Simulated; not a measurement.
Results of a calculation; reference values are marked as such.
In2+, 47 electrons, occupied as [Ar] 3d10 4s2 4p4 4d10 5s1 6s2 (not the ground configuration).

Code: a radial shooting solver on a logarithmic mesh with Libxc functionals. Model: scalar-relativistic Kohn-Sham, BLYP, spin-polarised, spherical densities, point nucleus; open shells are filled with parallel spins first (spin-orbit coupling, left out, can overturn this in heavy ions).

Energy parts (eV):
| part | energy |
|---|---|
| total | -159846.818 |
| kinetic | 166624.847 |
| electron-nucleus | -384512.558 |
| Hartree | 62349.415 |
| exchange-correlation | -4308.523 |

Orbitals (lengths in bohr, moments of r in powers of bohr; <r^-3> diverges for s and p1/2; r(max) is where P^2 peaks; r(90%) holds 90 % of the orbital's charge):
orbital  occ.  eigenvalue (eV)  r(90%)      <r>   r(max)  <r^-3>
1s up       1        -27809.68  0.0534  0.02971  0.01922       -
1s down     1        -27809.06  0.0534  0.02971  0.01922       -
2s up       1        -4204.292   0.199   0.1285   0.1086       -
2s down     1        -4203.909   0.199   0.1285   0.1086       -
2p up       3        -3779.176   0.183   0.1121  0.08689    4378
2p down     3        -3778.604   0.183   0.1121  0.08690    4377
3s up       1        -835.6460   0.513   0.3486   0.3154       -
3s down     1        -835.0369   0.513   0.3485   0.3155       -
3p up       3        -696.3981   0.522   0.3470   0.3087   801.8
3p down     3        -695.7155   0.521   0.3470   0.3088   801.6
3d up       5        -479.9986   0.511   0.3242   0.2580   110.1
3d down     5        -479.3058   0.511   0.3240   0.2580   110.2
4s up       1        -163.8641    1.21   0.8352   0.7647       -
4s down     1        -161.2175    1.21   0.8367   0.7650       -
4p up       3        -121.4591    1.32   0.8991   0.8073   148.2
4p down     1        -118.9303    1.32   0.9018   0.8084   147.4
4d up       5         -59.2352    1.64    1.073   0.9000   14.71
4d down     5         -57.0383    1.65    1.080   0.9041   14.50
5s up       1         -35.7082    2.94    2.052    1.860       -
5s down     0         -34.2690    2.97    2.066    1.864       -
5p up       0         -25.8743    3.44    2.375    2.122   20.71
5p down     0         -24.5593    3.56    2.426    2.137   20.14
5d up       0         -13.5274    4.95    3.373    2.922   1.513
5d down     0         -12.9660    5.17    3.556    3.270   1.275
6s up       1         -12.7403    6.19    4.425    4.222       -
6s down     1         -12.8084    6.18    4.433    4.213       -

The highest occupied level is 6s up at -12.740 eV. The configuration is held as typed, so some empty levels lie below it. Summed over all electrons, <r^2> = 69.52 bohr^2, which gives a Langevin (diamagnetic) susceptibility term of -55.1 x 10^-6 cm^3/mol.

Run time: the run behind this took 0.35 s on one thread (processor not recorded).
